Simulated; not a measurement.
Reaction (substitution at a C–C bond): `CC(=S)C(C)F` + HI → `CC(F)I` + `CC=S`

Computed with an electronic-structure code on PBE0-D4/def2-TZVP structures; ΔE is electronic, products minus reactants. CCSD(T)/CBS is the MP2 limit (def2-TZVPP, def2-QZVPP) plus CCSD(T) − MP2 in def2-TZVPP, frozen cores. DFT in def2-TZVPP. Elements past krypton have def2 core potentials. For I outer-core shells are correlated without core-valence functions, which leaves a few kJ/mol of doubt a bond. Each species was taken in one conformer, which may not be the lowest.

| level | ΔE (kcal/mol) |
| --- | --- |
| r2SCAN | 7.3 |
| SCS-MP2/def2-TZVPP | 7.4 |

Question: What does CCSD(T)/CBS give? (Best estimate.)

Answer: the program gave: +7.1 kcal/mol. The listed levels differ from it by 0.2, 0.3 kcal/mol.

Largest T1 diagnostic among the species: 0.016.

From PBE to PBE0 (25 % exact exchange), in def2-TZVPP and without D4, ΔE moves by +1.6 kcal/mol. The D4 term adds +1.4 kcal/mol with B3LYP and +0.9 kcal/mol with PBE0; it sums over pairs of atoms, weighted by their polarisabilities, and B3LYP, whose exchange is more repulsive, gets the larger term.

B3LYP here is the variant with VWN-RPA as its local correlation; programs differ in this.

CCSD(T)/CBS has its own doubt, a few kJ/mol and more with outer-core shells, so smaller differences from it don't rank the levels.

Wall-clock times of runs on species here (2 to 13 atoms): PBE0-D4/def2-TZVPP single point (4 runs), 0.35 to 3.4 s each on 2 to 4 threads, plus one NVIDIA H100 GPU for one of the runs; PBE0-D4/def2-TZVP vibrational analysis (3 runs), 3.6 s to 2.4 min each on 2 to 4 threads. They ran on AMD EPYC 7R13 or Arm Neoverse V1 (where recorded). Some hosts and some GPUs were shared, so the times are rough. The program was a development build.
